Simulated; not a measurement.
Be porphine (C₂₀H₁₂BeN₄): single points at one geometry.

```yaml
crystal:
  periodic: [false, false, false]
  atoms:
    - {symbol: C, position_ang: [4.248062, 0.166114, 0.001494]}
    - {symbol: C, position_ang: [3.975425, 1.507289, -0.000389]}
    - {symbol: C, position_ang: [2.537054, 1.625844, -0.000064]}
    - {symbol: C, position_ang: [1.885523, 2.850868, 0.000246]}
    - {symbol: C, position_ang: [0.503367, 2.972680, 0.002015]}
    - {symbol: C, position_ang: [-0.167299, 4.250672, 0.003061]}
    - {symbol: C, position_ang: [-1.508442, 3.977943, 0.003862]}
    - {symbol: C, position_ang: [-1.627138, 2.539477, 0.003066]}
    - {symbol: C, position_ang: [-2.852154, 1.887862, 0.001968]}
    - {symbol: C, position_ang: [-2.974228, 0.505679, 0.000327]}
    - {symbol: C, position_ang: [-4.252232, -0.165086, -0.001150]}
    - {symbol: C, position_ang: [-3.979736, -1.506316, -0.002103]}
    - {symbol: C, position_ang: [-2.541324, -1.624884, -0.000828]}
    - {symbol: C, position_ang: [-1.889641, -2.849836, 0.000491]}
    - {symbol: C, position_ang: [-0.507461, -2.971554, 0.003800]}
    - {symbol: C, position_ang: [0.163336, -4.249477, 0.006553]}
    - {symbol: C, position_ang: [1.504543, -3.976883, 0.008835]}
    - {symbol: C, position_ang: [1.623255, -2.538526, 0.007111]}
    - {symbol: C, position_ang: [2.848252, -1.886889, 0.006202]}
    - {symbol: C, position_ang: [2.970153, -0.504743, 0.002866]}
    - {symbol: N, position_ang: [1.909194, 0.388871, 0.001520]}
    - {symbol: N, position_ang: [0.386289, -1.910594, 0.004530]}
    - {symbol: N, position_ang: [-1.913382, -0.388011, 0.000430]}
    - {symbol: N, position_ang: [-0.390181, 1.911742, 0.002364]}
    - {symbol: H, position_ang: [5.218857, -0.343777, 0.002411]}
    - {symbol: H, position_ang: [4.670120, 2.355745, -0.001377]}
    - {symbol: H, position_ang: [2.492124, 3.766678, -0.000535]}
    - {symbol: H, position_ang: [0.342646, 5.221463, 0.003160]}
    - {symbol: H, position_ang: [-2.356872, 4.672649, 0.004770]}
    - {symbol: H, position_ang: [-3.767935, 2.494519, 0.002009]}
    - {symbol: H, position_ang: [-5.223002, 0.344877, -0.001304]}
    - {symbol: H, position_ang: [-4.674452, -2.354786, -0.003136]}
    - {symbol: H, position_ang: [-2.495986, -3.765848, -0.000522]}
    - {symbol: H, position_ang: [-0.346633, -5.220250, 0.006575]}
    - {symbol: H, position_ang: [2.352983, -4.671610, 0.011044]}
    - {symbol: H, position_ang: [3.764153, -2.493377, 0.007694]}
    - {symbol: Be, position_ang: [-0.001340, 0.000177, 0.002203]}
basis:
  gaussian: {orbitals: STO-3G}
hamiltonian: {xc: hf}
scf: {omitted_lower_state_checks: [starts]}
output: {orbitals: {seedname: orbitals}}
```

The file start.molden holds the orbitals of an earlier run on this structure, at another level or in another basis.

```sh
$ dft run in.yaml --threads 2 --pin off --events-out ev --progress --plain --max-ram 22528MiB --backend cuda --devices 0, --max-vram 18GiB
```

Shortened log:

```
Functional definition: HF
1968 factors; integrals over basis functions are off by at most 1.8e-4 eV
mean field evaluation 1: about -26781.2027 eV, gradient 4.1e1 eV
mean field evaluation 2: about -26784.2360 eV, gradient 4.1e1 eV
mean field evaluation 4: about -26790.6902 eV, gradient 5.9e0 eV
mean field evaluation 8: about -26790.8224 eV, gradient 3.9e-1 eV
mean field -26790.82405969 eV, -984.5446247208 hartree, gradient 3.2e-5 eV, S^2 0.000000; 0 other end points of the search recorded, 0 dependent functions left out
reference -26790.82405969 eV, -984.5446247208 hartree; 82, 82 occupied and 55, 55 virtual orbitals, 1968 factors
Total energy: -26790.82405969 eV, -984.5446247208 hartree
Checks for a lower state left out: starts
```

Run time 3.1 s (2 threads of AMD EPYC 7R13 on a shared host and a share (18 GiB) of an NVIDIA H100 80GB HBM3).

As the first input, with `gaussian: {orbitals: def2-TZVP, fitting: {mean_field: def2-universal-jkfit}, initial_orbitals: start.molden}`, `hamiltonian: {xc: pbe0, dispersion: d4}`, `output: {forces: true, orbitals: {seedname: orbitals}}` (abridged; 7.5 s):

```
Functional definition: PBE0
mean field -27276.30422762 eV, -1002.3856918219 hartree, gradient 1.4e-5 eV, S^2 0.000000
Total energy: -27277.75737651 eV, -1002.4390940587 hartree
Atom 0 force    -0.241171     0.398867     0.000469 eV/Å
Atom 1 force    -0.065286    -0.464386     0.000839 eV/Å
Atom 2 force    -0.136661    -0.028962     0.001280 eV/Å
Atom 3 force    -0.114357    -0.173232     0.000285 eV/Å
Atom 4 force     0.028299    -0.136466    -0.000952 eV/Å
Atom 5 force    -0.401605    -0.243051     0.000480 eV/Å
Atom 6 force     0.460510    -0.065200    -0.000390 eV/Å
Atom 7 force     0.030335    -0.134318    -0.000610 eV/Å
Atom 8 force     0.170967    -0.114191    -0.000094 eV/Å
Atom 9 force     0.138230     0.025899     0.001124 eV/Å
Atom 10 force     0.240448    -0.399684    -0.000795 eV/Å
Atom 11 force     0.066103     0.465310     0.000496 eV/Å
Atom 12 force     0.137149     0.029122     0.001100 eV/Å
Atom 13 force     0.115847     0.171023     0.001073 eV/Å
Atom 14 force    -0.023833     0.138426    -0.000331 eV/Å
Atom 15 force     0.400447     0.241864     0.000209 eV/Å
Atom 16 force    -0.463033     0.064671    -0.001195 eV/Å
Atom 17 force    -0.031590     0.137493    -0.002250 eV/Å
Atom 18 force    -0.170832     0.113678    -0.000713 eV/Å
Atom 19 force    -0.137521    -0.025470     0.001445 eV/Å
Atom 20 force     0.671301     0.137908     0.000080 eV/Å
Atom 21 force     0.137842    -0.672269     0.000493 eV/Å
Atom 22 force    -0.671510    -0.137885    -0.000794 eV/Å
Atom 23 force    -0.137763     0.669171     0.000426 eV/Å
Atom 24 force    -0.517689     0.279039    -0.000877 eV/Å
Atom 25 force    -0.368410    -0.459555     0.000053 eV/Å
Atom 26 force    -0.307148    -0.463289     0.000540 eV/Å
Atom 27 force    -0.279654    -0.518470    -0.000209 eV/Å
Atom 28 force     0.458871    -0.368029    -0.000764 eV/Å
Atom 29 force     0.463229    -0.307095     0.000343 eV/Å
Atom 30 force     0.517947    -0.279133    -0.000086 eV/Å
Atom 31 force     0.368670     0.460443     0.000413 eV/Å
Atom 32 force     0.306774     0.464481     0.000954 eV/Å
Atom 33 force     0.279561     0.518106    -0.000004 eV/Å
Atom 34 force    -0.459865     0.368365    -0.001069 eV/Å
Atom 35 force    -0.463940     0.306672    -0.000672 eV/Å
Atom 36 force    -0.000665     0.000147    -0.000298 eV/Å
Dipole moment:     0.000494    -0.000122     0.000263 e Å
Checks for a lower state left out: starts
```

First input, but with `gaussian: {orbitals: def2-SVP, initial_orbitals: start.molden}`, `hamiltonian: {xc: pbe}`, `correlation: {method: rpa}` and without the key `output` (abridged; 11 s):

```
Functional definition: PBE
mean field -27246.53153256 eV, -1001.2915654593 hartree, gradient 2.9e-6 eV, S^2 0.000000
24 core orbitals not correlated: weight in the atoms' cores, before any rotation towards them, 1.000 or more for the frozen orbitals, at most 0.000 for the correlated occupied ones
Total energy: -27235.24632139 eV, -1000.8768415980 hartree
Checks for a lower state left out: starts
```

First input, but with `gaussian: {orbitals: def2-TZVP, fitting: {mean_field: def2-universal-jkfit}, initial_orbitals: start.molden}`, `hamiltonian: {xc: r2scan, dispersion: d4}` (abridged; 5.5 s):

```
Functional definition: r2SCAN
mean field -27293.83274387 eV, -1003.0298529128 hartree, gradient 2.0e-5 eV, S^2 0.000000
Total energy: -27294.33277055 eV, -1003.0482285545 hartree
Checks for a lower state left out: starts
```

The first input with `gaussian: {orbitals: def2-TZVP, fitting: {mean_field: def2-universal-jkfit}, initial_orbitals: start.molden}`, `hamiltonian: {xc: {name: r2SCANh}, dispersion: d4}` (abridged; 6 s):

```
Functional definition: r2SCANh
mean field -27292.22892548 eV, -1002.9709136740 hartree, gradient 1.2e-5 eV, S^2 0.000000
Total energy: -27292.75637778 eV, -1002.9902971888 hartree
Checks for a lower state left out: starts
```

Geometry: PBE-D4/def2-SVP.

Correlated methods freeze 24 core orbitals. Single mean-field runs in def2-TZVP are fitted with def2-universal-jkfit. The restricted singlet is unstable towards broken spin symmetry in Hartree–Fock (as tested in another run); at HF/STO-3G this wasn't settled.
